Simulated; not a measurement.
Cartesian coordinates in Å:
```
C 0.5323 1.1489 0.8495
C 1.0476 -0.0466 0.0643
In -0.4772 -1.2149 -0.8914
F 0.0896 -2.7744 -1.9337
S -2.8451 -1.0647 -1.0015
H 1.3595 1.6984 1.3093
H -0.1430 0.8507 1.6549
H -0.0093 1.8542 0.2148
H 1.7310 0.2547 -0.7332
H 1.5979 -0.7441 0.7003
H -2.8833 0.0379 -0.2332
```

Charge 0, multiplicity 1. In: def2 effective core potential.

Question: List the PBE/def2-TZVPP orbital energies in eV (the Gaussian-basis code of the program). (Best estimate.)

Answer: The calculation gave: Occupied: -2395.83, -657.89, -269.70, -269.32, -208.76, -154.90, -154.83, -154.70, -122.17, -79.93, -79.67, -79.62, -26.90, -19.65, -19.34, -19.02, -18.99, -18.86, -18.64, -17.44, -15.46, -11.37, -11.00, -10.40, -9.84, -9.30, -8.96, -8.06, -7.99, -7.87, -6.73, -6.41. Lowest empty: -2.09, -1.78, -0.48, -0.29, 0.32, 1.09, 1.59, 1.79.
